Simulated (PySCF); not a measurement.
Isomers of C7H14S, from PySCF 2.14.0, PBE0-D3(BJ)/def2-SVP geometry optimisation, gas phase. One conformer each, no zero-point energy, no frequencies.

**Question.** Which is lowest in electronic energy at this level?
A. `[CH2:1]=[C:2]([CH2:3][CH:4]([CH3:5])[CH3:6])[S:7][CH3:8]` with C1–C2–C3–C4 113°, C2–C3–C4–C5 177°, C1–C2–S7–C8 -1°: A = 3040, B = 911.8, C = 846.6 MHz, dipole 0.82 D
B. `[CH3:1][C:2](=[S:3])[CH2:4][CH2:5][CH:6]([CH3:7])[CH3:8]` with C1–C2–C4–C5 -70°, C2–C4–C5–C6 -173°, C4–C5–C6–C7 -62°: A = 3305, B = 685.6, C = 655.4 MHz, dipole 2.89 D
C. `[CH3:1]/[CH:2]=[CH:3]\[S:4][C:5]([CH3:6])([CH3:7])[CH3:8]` with C2–C3–S4–C5 -178°: A = 3411, B = 899.2, C = 849.0 MHz, dipole 1.36 D
D. `[CH2:1]=[C:2]([CH3:3])[CH2:4][CH2:5][S:6][CH2:7][CH3:8]` with C1–C2–C4–C5 110°, C2–C4–C5–S6 -176°, C4–C5–S6–C7 -65°, C5–S6–C7–C8 -62°: A = 2967, B = 801.5, C = 690.0 MHz, dipole 1.77 D
E. `[CH3:1][S:2][C@@H:3]1[CH2:4][C@H:5]1[CH:6]([CH3:7])[CH3:8]` with C1–S2–C3–C4 144°, C4–C5–C6–C7 153°: A = 2933, B = 975.4, C = 787.2 MHz, dipole 1.68 D

**Answer.** B. That is `CC(=S)CCC(C)C`, 4.0 kcal/mol below the next.

```
               SMILES                                               mapped SMILES      E (Eh)  relative (kcal/mol)  relative (kJ/mol)  dipole (D)
        CC(=S)CCC(C)C    [CH3:1][C:2](=[S:3])[CH2:4][CH2:5][CH:6]([CH3:7])[CH3:8]  -672.57823                  0.0                0.0        2.89
      C/C=C\SC(C)(C)C   [CH3:1]/[CH:2]=[CH:3]\[S:4][C:5]([CH3:6])([CH3:7])[CH3:8]  -672.57186                  4.0               16.7        1.36
        C=C(CC(C)C)SC    [CH2:1]=[C:2]([CH2:3][CH:4]([CH3:5])[CH3:6])[S:7][CH3:8]  -672.57088                  4.6               19.3        0.82
CS[C@@H]1C[C@H]1C(C)C  [CH3:1][S:2][C@@H:3]1[CH2:4][C@H:5]1[CH:6]([CH3:7])[CH3:8]  -672.56557                  7.9               33.2        1.68
          C=C(C)CCSCC     [CH2:1]=[C:2]([CH3:3])[CH2:4][CH2:5][S:6][CH2:7][CH3:8]  -672.56527                  8.1               34.0        1.77
```

As drawn, the lowest has a C=S bond, which the highest lacks; the highest has a C=C bond outside aromatic rings, which the lowest lacks.

Cost: 5 timed runs behind this (PBE0-D3(BJ)/def2-SVP geometry optimisation; inputs of 22 atoms) needed 77 s to 3.1 min of wall time each (median 2.5 min), on one thread of various AMD EPYC, Arm Neoverse and Intel Xeon processors (where recorded). Some hosts were shared, so the times are rough.
